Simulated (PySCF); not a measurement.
Members of one series of related molecules.

All values: PBE0/pcSseg-1 (PySCF) at GFN2-xTB geometries, gas phase, one conformer each.

Problem. Rank by the lowest IAO charge on any atom, lowest value first.
A. `C1CC(NN2CCCC2)C1`
B. `CCNN1CCCC1`
C. `C1CCCN1N[SiH3]`
D. `NN1CCCC1`
E. `C[SiH](C)NN1CCCC1`

Solution. E (-0.731 e), C (-0.585 e), D (-0.507 e), B (-0.424 e), A (-0.319 e).

Problem. Rank by dipole moment, highest first.
A. `[SiH3:1][NH:2][N:3]1[CH2:4][CH2:5][CH2:6][CH2:7]1` with Si1–N2–N3–C4 147°, N2–N3–C4–C5 167°, N3–C4–C5–C6 -24°, C4–C5–C6–C7 0°, C5–C6–C7–N3 25°
B. `[CH2:1]1[CH2:2][CH:3]([NH:4][N:5]2[CH2:6][CH2:7][CH2:8][CH2:9]2)[CH2:10]1` with C2–C3–N4–N5 -163°, C3–N4–N5–C6 -88°, C10–C1–C2–C3 13°, C1–C2–C3–N4 -136°, N4–N5–C6–C7 -83°, N5–C6–C7–C8 -25°
C. `[NH2:1][N:2]1[CH2:3][CH2:4][CH2:5][CH2:6]1` with H–N1–N2–C3 -36° and -150°, N1–N2–C3–C4 -77°, N2–C3–C4–C5 -37°, C3–C4–C5–C6 19°, C4–C5–C6–N2 3° (1-aminopyrrolidine)
D. `[CH3:1][CH:2]([CH3:3])[NH:4][N:5]1[CH2:6][CH2:7][CH2:8][CH2:9]1` with C1–C2–N4–N5 169°, C2–N4–N5–C6 -137°, N4–N5–C6–C7 -95°, N5–C6–C7–C8 -10°, C6–C7–C8–C9 -12°, C7–C8–C9–N5 31°

Solution. A (1.62 D), B (1.41 D), D (1.17 D), C (0.72 D).

Problem. Rank by LUMO energy, lowest first.
A. `C=CCNN1CCCC1`
B. `NN1CCCC1`
C. `C[SiH](C)NN1CCCC1`
D. `[SiH3]NN1CCCC1`
E. `C1CN(CC1)NC(C)C`

Solution. A (0.33 eV), D (0.78 eV), C (0.99 eV), E (1.18 eV), B (1.31 eV).

All values together:

| SMILES | change | formula | μ (D) | HOMO (eV) | LUMO (eV) | lowest IAO charge (e) | highest IAO charge (e) | lowest Hirshfeld charge (e) | highest Hirshfeld charge (e) |
| --- | --- | --- | --- | --- | --- | --- | --- | --- | --- |
| NN1CCCC1 | parent | C4H10N2 | 0.72 | -5.44 | 1.31 | -0.507 (N) | +0.256 (H) | -0.199 (N) | +0.107 (H) |
| C1CCN(NC2CC2)C1 | H replaced by cPr | C7H14N2 | 1.51 | -6.06 | 1.33 | -0.318 (N) | +0.212 (H) | -0.109 (N) | +0.095 (H) |
| CCNN1CCCC1 | H replaced by C2H5 | C6H14N2 | 1.44 | -6.07 | 1.34 | -0.424 (C) | +0.203 (H) | -0.122 (C) | +0.090 (H) |
| CC(C)NN1CCCC1 | H replaced by iPr | C7H16N2 | 1.17 | -6.07 | 1.18 | -0.439 (C) | +0.211 (H) | -0.131 (C) | +0.095 (H) |
| [SiH3]NN1CCCC1 | H replaced by SiH3 | C4H12N2Si | 1.62 | -6.51 | 0.78 | -0.585 (N) | +0.761 (Si) | -0.201 (N) | +0.336 (Si) |
| C1CC(NN2CCCC2)C1 | H replaced by cBu | C8H16N2 | 1.41 | -6.22 | 1.09 | -0.319 (N) | +0.208 (H) | -0.117 (N) | +0.094 (H) |
| C[SiH](C)NN1CCCC1 | H replaced by SiHMe2 | C6H16N2Si | 1.61 | -6.40 | 0.99 | -0.731 (C) | +1.056 (Si) | -0.221 (C) | +0.395 (Si) |
| C=CCNN1CCCC1 | H replaced by allyl | C7H14N2 | 1.45 | -6.18 | 0.33 | -0.325 (C) | +0.214 (H) | -0.118 (N) | +0.095 (H) |

Conformers: `[NH2:1][N:2]1[CH2:3][CH2:4][CH2:5][CH2:6]1` with H–N1–N2–C3 -36° and -150°, N1–N2–C3–C4 -77°, N2–C3–C4–C5 -37°, C3–C4–C5–C6 19°, C4–C5–C6–N2 3°; `[CH2:1]1[CH2:2][CH2:3][N:4]([NH:5][CH:6]2[CH2:7][CH2:8]2)[CH2:9]1` with C3–N4–N5–C6 152°, N4–N5–C6–C7 -142°, C9–C1–C2–C3 -36°, C1–C2–C3–N4 21°, C2–C3–N4–N5 133°, N5–C6–C7–C8 107°; `[CH3:1][CH2:2][NH:3][N:4]1[CH2:5][CH2:6][CH2:7][CH2:8]1` with C1–C2–N3–N4 -173°, C2–N3–N4–C5 151°, N3–N4–C5–C6 123°, N4–C5–C6–C7 28°, C5–C6–C7–C8 -38°, C6–C7–C8–N4 36°; `[CH3:1][CH:2]([CH3:3])[NH:4][N:5]1[CH2:6][CH2:7][CH2:8][CH2:9]1` with C1–C2–N4–N5 169°, C2–N4–N5–C6 -137°, N4–N5–C6–C7 -95°, N5–C6–C7–C8 -10°, C6–C7–C8–C9 -12°, C7–C8–C9–N5 31°; `[SiH3:1][NH:2][N:3]1[CH2:4][CH2:5][CH2:6][CH2:7]1` with Si1–N2–N3–C4 147°, N2–N3–C4–C5 167°, N3–C4–C5–C6 -24°, C4–C5–C6–C7 0°, C5–C6–C7–N3 25°; `[CH2:1]1[CH2:2][CH:3]([NH:4][N:5]2[CH2:6][CH2:7][CH2:8][CH2:9]2)[CH2:10]1` with C2–C3–N4–N5 -163°, C3–N4–N5–C6 -88°, C10–C1–C2–C3 13°, C1–C2–C3–N4 -136°, N4–N5–C6–C7 -83°, N5–C6–C7–C8 -25°; `[CH3:1][SiH:2]([CH3:3])[NH:4][N:5]1[CH2:6][CH2:7][CH2:8][CH2:9]1` with C1–Si2–N4–N5 -173°, Si2–N4–N5–C6 -95°, N4–N5–C6–C7 -84°, N5–C6–C7–C8 -24°, C6–C7–C8–C9 2°, C7–C8–C9–N5 21°; `[CH2:1]=[CH:2][CH2:3][NH:4][N:5]1[CH2:6][CH2:7][CH2:8][CH2:9]1` with C1–C2–C3–N4 101°, C2–C3–N4–N5 70°, C3–N4–N5–C6 142°, N4–N5–C6–C7 131°, N5–C6–C7–C8 -26°, C6–C7–C8–C9 37°, C7–C8–C9–N5 -36°.

Problem. Give the shifts from the parent, `NN1CCCC1`.

Solution. 
```json
{"SMILES": "C1CCN(NC2CC2)C1", "change in μ (D)": "+0.79", "change in HOMO (eV)": "-0.62", "change in LUMO (eV)": "+0.02"}
{"SMILES": "CCNN1CCCC1", "change in μ (D)": "+0.72", "change in HOMO (eV)": "-0.63", "change in LUMO (eV)": "+0.03"}
{"SMILES": "CC(C)NN1CCCC1", "change in μ (D)": "+0.45", "change in HOMO (eV)": "-0.63", "change in LUMO (eV)": "-0.13"}
{"SMILES": "[SiH3]NN1CCCC1", "change in μ (D)": "+0.90", "change in HOMO (eV)": "-1.07", "change in LUMO (eV)": "-0.53"}
{"SMILES": "C1CC(NN2CCCC2)C1", "change in μ (D)": "+0.69", "change in HOMO (eV)": "-0.78", "change in LUMO (eV)": "-0.22"}
{"SMILES": "C[SiH](C)NN1CCCC1", "change in μ (D)": "+0.89", "change in HOMO (eV)": "-0.96", "change in LUMO (eV)": "-0.32"}
{"SMILES": "C=CCNN1CCCC1", "change in μ (D)": "+0.73", "change in HOMO (eV)": "-0.74", "change in LUMO (eV)": "-0.98"}
```

Timing: 8 timed runs behind this (PBE0/pcSseg-1 NMR shielding; inputs of 16 to 26 atoms) needed 23 s to 2.4 min of wall time each (median 78 s), on one thread of Arm Neoverse V1 (where recorded). Some hosts were shared with other jobs.
